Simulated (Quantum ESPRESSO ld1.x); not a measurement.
Values are calculated unless marked as measured or tabulated.
All-electron atom: the californium ion Cf3+ in [Rn] 5f9.

Code: ld1.x of Quantum ESPRESSO 7.5. Model: Dirac Kohn-Sham, PBEsol, spin-unpolarised, spherical densities, point nucleus; open shells fill j = l - 1/2 first.

Energy parts (eV):
part                    energy
total                  -900693
kinetic                1150471
electron-nucleus      -2366742
Hartree                 330028
exchange-correlation    -14450

Orbitals (lengths in bohr, moments of r in powers of bohr; r(90%) holds 90 % of the orbital's charge):
| orbital | occ. | eigenvalue (eV) | <r> | <r^2> | <1/r> | r(90%) | small-component weight |
|---|---|---|---|---|---|---|---|
| 1s1/2 | 2 | -135440 | 0.01237 | 0.0002171 | 139.0 | 0.0231 | 1.48e-01 |
| 2s1/2 | 2 | -25942.9 | 0.05107 | 0.003166 | 35.62 | 0.0813 | 3.54e-02 |
| 2p1/2 | 2 | -25054.9 | 0.04099 | 0.002151 | 35.44 | 0.0700 | 3.56e-02 |
| 2p3/2 | 4 | -19784.3 | 0.05209 | 0.003310 | 24.53 | 0.0848 | 2.92e-02 |
| 3s1/2 | 2 | -6698.90 | 0.1335 | 0.02056 | 12.83 | 0.198 | 1.23e-02 |
| 3p1/2 | 2 | -6297.54 | 0.1249 | 0.01836 | 12.70 | 0.190 | 1.22e-02 |
| 3p3/2 | 4 | -5062.89 | 0.1448 | 0.02441 | 9.806 | 0.217 | 1.03e-02 |
| 3d3/2 | 4 | -4448.03 | 0.1244 | 0.01816 | 9.711 | 0.193 | 1.02e-02 |
| 3d5/2 | 6 | -4207.52 | 0.1301 | 0.01975 | 9.170 | 0.201 | 9.79e-03 |
| 4s1/2 | 2 | -1788.57 | 0.2884 | 0.09410 | 5.501 | 0.413 | 4.56e-03 |
| 4p1/2 | 2 | -1604.93 | 0.2858 | 0.09318 | 5.380 | 0.415 | 4.46e-03 |
| 4p3/2 | 4 | -1272.76 | 0.3241 | 0.1193 | 4.385 | 0.468 | 3.73e-03 |
| 4d3/2 | 4 | -987.050 | 0.3183 | 0.1167 | 4.212 | 0.471 | 3.52e-03 |
| 4d5/2 | 6 | -927.536 | 0.3294 | 0.1247 | 4.021 | 0.486 | 3.35e-03 |
| 4f5/2 | 6 | -551.006 | 0.3132 | 0.1142 | 3.778 | 0.482 | 3.01e-03 |
| 4f7/2 | 8 | -534.694 | 0.3185 | 0.1180 | 3.706 | 0.489 | 2.94e-03 |
| 5s1/2 | 2 | -429.800 | 0.5893 | 0.3884 | 2.486 | 0.831 | 1.56e-03 |
| 5p1/2 | 2 | -355.246 | 0.6086 | 0.4162 | 2.370 | 0.865 | 1.46e-03 |
| 5p3/2 | 4 | -270.603 | 0.6893 | 0.5335 | 1.992 | 0.980 | 1.19e-03 |
| 5d3/2 | 4 | -162.586 | 0.7571 | 0.6510 | 1.773 | 1.10 | 9.76e-04 |
| 5d5/2 | 6 | -150.008 | 0.7848 | 0.6996 | 1.697 | 1.14 | 9.17e-04 |
| 5f5/2 | 6 | -33.3234 | 1.114 | 1.501 | 1.191 | 1.77 | 4.85e-04 |
| 5f7/2 | 3 | -31.5930 | 1.146 | 1.593 | 1.158 | 1.83 | 4.62e-04 |
| 6s1/2 | 2 | -84.2521 | 1.290 | 1.858 | 1.044 | 1.83 | 3.84e-04 |
| 6p1/2 | 2 | -61.9526 | 1.428 | 2.289 | 0.9303 | 2.05 | 3.11e-04 |
| 6p3/2 | 4 | -48.0676 | 1.666 | 3.113 | 0.7735 | 2.39 | 2.27e-04 |

The highest occupied level is 5f7/2 at -31.593 eV. For comparison, the ionisation energy in NIST's Atomic Spectra Database is 37.7 eV (semi-empirical). In exact Kohn-Sham theory the highest level is minus the ionisation energy, but local and semilocal functionals leave it too shallow, through self-interaction and a potential that decays too fast; potentials with the right tail come closer. Summed over all electrons, <r^2> = 49.16 bohr^2, which gives a Langevin (diamagnetic) susceptibility term of -38.9 x 10^-6 cm^3/mol. The density falls to 0.001 e/bohr^3 at r = 3.38 bohr.

Beside tabulated values, note that spin-unpolarised runs miss the spin-polarisation part of the exchange energy of open shells.

The calculation behind this took 1.7 s on one thread (processor not recorded).
